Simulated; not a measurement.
Ge3+, configuration [Ar] 3d10 4s0.75 4f0.25 (fractional occupations, a model configuration). Calculated with a radial shooting solver on a logarithmic mesh with Libxc functionals: scalar-relativistic Kohn-Sham, XLYP, spin-polarised, spherical densities, finite nucleus; open shells are filled with parallel spins first; Fermi nuclear charge, rms radius 4.0742 fm.

X-ray form factor f0, the Fourier transform of the density (f0(0) = 29):

| sin(theta)/lambda (1/angstrom) | f0 (electrons) |
|---|---|
| 0.05 | 28.656 |
| 0.1 | 27.814 |
| 0.15 | 26.685 |
| 0.2 | 25.335 |
| 0.25 | 23.830 |
| 0.3 | 22.250 |
| 0.4 | 19.110 |
| 0.5 | 16.230 |
| 0.6 | 13.759 |
| 0.8 | 10.161 |
| 1 | 8.050 |
| 1.25 | 6.625 |
| 1.5 | 5.769 |
| 2 | 4.431 |

Run time: the calculation behind this took 0.12 s of wall time on one thread (processor not recorded).
